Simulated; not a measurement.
`CBC=[Se]` + `CB(F)[SiH3]` → `CBB(C)[SiH3]` + `FC=[Se]`  (redistribution)

Calculated with an electronic-structure code (gas phase, PBE0-D4/def2-TZVP geometries, no zero-point term in ΔE). CCSD(T)/CBS adds triple-zeta CCSD(T) − MP2 to the extrapolated MP2 energy (def2 sets, frozen cores). Functionals use def2-TZVPP. B3LYP here is the variant with VWN-RPA as its local correlation; programs differ in this. For Se outer-core shells are correlated without core-valence functions, which leaves a few kJ/mol of doubt a bond. Scalar relativity is left out up to krypton. Each species was taken in one conformer, which may not be the lowest.

`CBC=[Se]`:

```xyz
9

C     0.300   -0.696    0.968
B     0.449    0.228   -0.287
C    -0.720    0.988   -0.913
Se   -1.264   -0.165   -2.133
H     0.758   -0.165    1.815
H     0.865   -1.624    0.857
H    -0.731   -0.931    1.237
H     1.531    0.406   -0.778
H    -1.187    1.958   -0.766
```

`CB(F)[SiH3]`:

Cartesian coordinates in Å:
```
C -1.191 0.683 0.822
B -0.324 0.435 -0.447
F -0.621 1.092 -1.567
Si 1.268 -0.846 -0.545
H -0.555 1.019 1.649
H -1.993 1.408 0.671
H -1.624 -0.264 1.166
H 1.007 -1.914 -1.551
H 1.535 -1.498 0.766
H 2.498 -0.116 -0.963
```

`CBB(C)[SiH3]`:

Cartesian coordinates in Å:
```
C 0.440 -2.021 1.087
B -0.553 -0.860 0.741
B -0.209 0.579 0.065
C 0.183 1.974 0.648
Si -0.286 0.386 -1.967
H 0.118 -2.971 0.648
H 0.377 -2.176 2.173
H 1.487 -1.849 0.835
H -1.731 -1.096 0.893
H 1.283 1.930 0.716
H -0.044 2.834 0.014
H -0.176 2.159 1.662
H -1.340 1.291 -2.511
H 1.024 0.809 -2.544
H -0.571 -0.990 -2.461
```

`FC=[Se]`:

Cartesian coordinates in Å:
```
F 1.065 0.486 -0.636
C 0.075 -0.036 0.062
Se -1.603 0.132 -0.347
H 0.463 -0.581 0.921
```

| level | ΔE (kJ/mol) |
| --- | --- |
| r2SCAN-D4 | 219.0 |
| B2PLYP | 230.9 |
| B3LYP | 222.8 |
| MP2/def2-TZVPP | 241.0 |
| CCSD/def2-TZVPP | 234.0 |
| CCSD(T)/def2-TZVPP | 233.8 |
| SCS-MP2/def2-QZVPP | 237.3 |
| HF/CBS(def2) | 236.7 |

Question: What does CCSD(T)/CBS give? (Estimate.)

Answer: The calculation gave: +233.5 kJ/mol. The listed levels differ from it by -14.5, -2.6, -10.7, 7.5, 0.5, 0.3, 3.8, 3.2 kJ/mol.

Largest T1 diagnostic among the species: 0.018.

From PBE to PBE0 (25 % exact exchange), in def2-TZVPP and without D4, ΔE moves by +7.0 kJ/mol.

CCSD(T)/CBS has its own doubt, a few kJ/mol and more with outer-core shells, so smaller differences from it don't rank the levels.

Wall-clock times of runs on species here (4 to 15 atoms): PBE0-D4/def2-TZVPP single point (4 runs), 1.2 to 4.2 s each on 2 to 4 threads; r2SCAN-D4/def2-TZVPP single point (4 runs), 2.6 to 7 s each on 2 to 4 threads; MP2/def2-QZVPP single point (4 runs), 7 to 56 s each on 2 to 4 threads; PBE0-D4/def2-TZVP relaxation (4 runs), 15 to 78 s each on 2 to 4 threads; PBE0-D4/def2-TZVP vibrational analysis (3 runs), 20 s to 3.2 min each on 2 threads; CCSD(T)/def2-TZVPP single point (4 runs), 6 s to 17 min each on 2 to 4 threads. They ran on Arm Neoverse V1 or Arm Neoverse V2 (where recorded). Some hosts were shared with other jobs. The program was a development build.
